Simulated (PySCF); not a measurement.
Al(H)2(F)(HOMe) (CH6AlFO), SMILES OC.[AlH2][F] (of its parts, which are bonded in the computed structure), neutral, multiplicity 1. Atoms are numbered in the order given.

```xyz
10

Al     0.9937     0.0956     0.5282
H      1.4326    -1.3925     0.8591
H      1.9849     1.2287     0.0105
F     -0.3215     0.6501     1.4441
C     -1.3561    -0.6897    -1.0935
O     -0.0330    -0.1177    -1.1609
H     -2.0198    -0.0527    -0.4927
H     -1.2432    -1.6639    -0.6017
H     -1.7463    -0.8349    -2.1105
H     -0.0316     0.7010    -1.6801
```

Geometry optimised at B3LYP-D3(BJ)/def2-SVP.

These are PySCF with B3LYP-D3(BJ)/def2-SVP values and carry that method's errors.

Frequencies are harmonic and unscaled.

Computed vibrational spectrum:
```csv
mode,ν (cm⁻¹),IR (km/mol),moving atoms (share of kinetic energy)
1,78,1.4,"H 32 %, F 23 %, C 20 %, O 17 %, Al 8 %"
2,126,9.7,"H 65 %, F 19 %, C 13 %"
3,164,3.7,"H 56 %, C 17 %, F 13 %, O 11 %"
4,263,7.9,"O 30 %, Al 22 %, F 22 %, H 17 %, C 8 %"
5,403,31.9,"O 45 %, Al 35 %, H 15 %"
6,453,103.3,"H 85 %, O 9 %"
7,548,16.9,"H 87 %, O 10 %"
8,613,137.3,"H 77 %, Al 13 %"
9,740,386.7,"H 85 %, Al 8 %"
10,763,64.4,"H 52 %, F 36 %, Al 12 %"
11,829,308.4,"H 48 %, Al 31 %, F 20 %"
12,1027,72.0,"C 47 %, O 40 %, H 12 %"
13,1093,64.9,H 87 %
14,1173,0.8,"H 78 %, C 17 %"
15,1344,38.6,"H 75 %, C 14 %, O 10 %"
16,1463,1.4,"H 89 %, C 11 %"
17,1466,9.8,H 97 %
18,1482,12.9,H 97 %
19,1907,262.1,H 96 %
20,1929,172.4,H 97 %
21,3056,21.1,H 98 %
22,3162,8.1,"H 90 %, C 10 %"
23,3178,2.3,"H 90 %, C 10 %"
24,3794,115.1,H 94 %
```
